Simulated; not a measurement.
The numbers below are computed, except where a source is named.
Pu XLV, configuration [Kr] 4d10 4f4.

Code: a radial shooting solver on a logarithmic mesh with Libxc functionals. Model: Dirac Kohn-Sham, exchange-only PBE, spin-unpolarised, spherical densities, finite nucleus; open shells fill j = l - 1/2 first; Fermi nuclear charge, rms radius 5.8948 fm.

Energy parts (hartree):
part                   energy
total             -28467.5027
kinetic            35482.6147
electron-nucleus  -70325.1819
Hartree             6791.6624
exchange            -416.5979

Orbitals (lengths in bohr, moments of r in powers of bohr; r(90%) holds 90 % of the orbital's charge):
| orbital | occ. | eigenvalue (hartree) | <1/r> | r(90%) | <r^4> |
|---|---|---|---|---|---|
| 1s1/2 | 2 | -4548.497 | 127.3 | 0.0246 | 1.750e-07 |
| 2s1/2 | 2 | -912.9244 | 32.35 | 0.0867 | 0.00002346 |
| 2p1/2 | 2 | -884.4241 | 32.35 | 0.0749 | 0.00001329 |
| 2p3/2 | 4 | -727.7919 | 23.37 | 0.0888 | 0.00002602 |
| 3s1/2 | 2 | -282.9252 | 11.81 | 0.209 | 0.0008147 |
| 3p1/2 | 2 | -269.8638 | 11.72 | 0.201 | 0.0006854 |
| 3p3/2 | 4 | -233.1598 | 9.354 | 0.227 | 0.001104 |
| 3d3/2 | 4 | -212.4558 | 9.241 | 0.202 | 0.0006907 |
| 3d5/2 | 6 | -205.0808 | 8.775 | 0.209 | 0.0007900 |
| 4s1/2 | 2 | -118.0690 | 5.338 | 0.421 | 0.01369 |
| 4p1/2 | 2 | -112.1365 | 5.250 | 0.420 | 0.01344 |
| 4p3/2 | 4 | -101.1374 | 4.443 | 0.461 | 0.01960 |
| 4d3/2 | 4 | -91.78929 | 4.305 | 0.456 | 0.01834 |
| 4d5/2 | 6 | -89.63994 | 4.145 | 0.467 | 0.02021 |
| 4f5/2 | 4 | -78.06659 | 3.950 | 0.439 | 0.01523 |
| 4f7/2 | 0 | -77.42525 | 3.891 | 0.443 | 0.01588 |

The highest occupied level is 4f5/2 at -2124.3 eV. Summed over all electrons, <r^2> = 2.830 bohr^2, which gives a Langevin (diamagnetic) susceptibility term of -2.24 x 10^-6 cm^3/mol. The electron density at the nucleus is 7.233e+06 e/bohr^3.

Run time: the calculation behind this took 0.15 s (wall time) on one thread (processor not recorded).
